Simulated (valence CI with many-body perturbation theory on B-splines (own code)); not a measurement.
## Hs37+: key properties

Computed by configuration interaction combined with many-body perturbation theory (CI+MBPT): three valence electrons over a frozen Dirac-Fock core [Xe] 4f14, a basis of 7 s, 7 p, 8 d, 6 f, 4 g, 1 h functions for each j, with the one-electron correlation potential Σ1, the two-electron term Σ2, the three-electron term Σ3, Breit, model QED; selected CI, second order for the rest, scaled by the run's own slope (own B-spline code, finite nucleus).

No measured spectrum was set against this ion. As an estimate, large intervals hold to a few tenths of a per cent, small ones and those within an open d or f shell to about a per cent. The list stops below the first excitations out of the core.

Levels are named by their leading jj configuration (3d3/2^4 stands for four electrons in 3d with j = 3/2), which in mixed levels can hold well under half, so a name can repeat and another be missing.

Rates and lifetimes use the calculated energies. Strong lines usually hold to 10 to 20 %, long lifetimes can be off by a factor of two.

(1) What is the ground level?

(2) How well does LS coupling describe the low levels?

(3) What is the ionisation energy?

(4) Name the longest-lived excited levels whose lifetime is computed, and their main decay.

## Answers

(1) (5d3/2^3) J=3/2, composition 41 % 5d3 2D + 41 % 5d3 4F + 12 % 5d3 2P, g = 0.750.

(2) Among the lowest 19 levels the leading LS term, summed over configurations, holds 57 % on average. For single configurations the figures are 57 % in LS and 99 % in jj coupling. Terms mix most in the J = 3/2 level at 31.21 eV, where the leading one holds 38 %.

(3) 1295.8 eV; NIST lists 1294 ± 4 eV (theoretical).

(4) (5d3/2^2 5d5/2) J=9/2 at 32.90 eV lives 8990 s, mostly by E2 to (5d3/2^2 5d5/2) J=5/2.

Cost: the calculation behind this needed 62 s of wall time on one thread of Intel Xeon at 2.3 GHz. The host was shared with other jobs, which can slow a run.
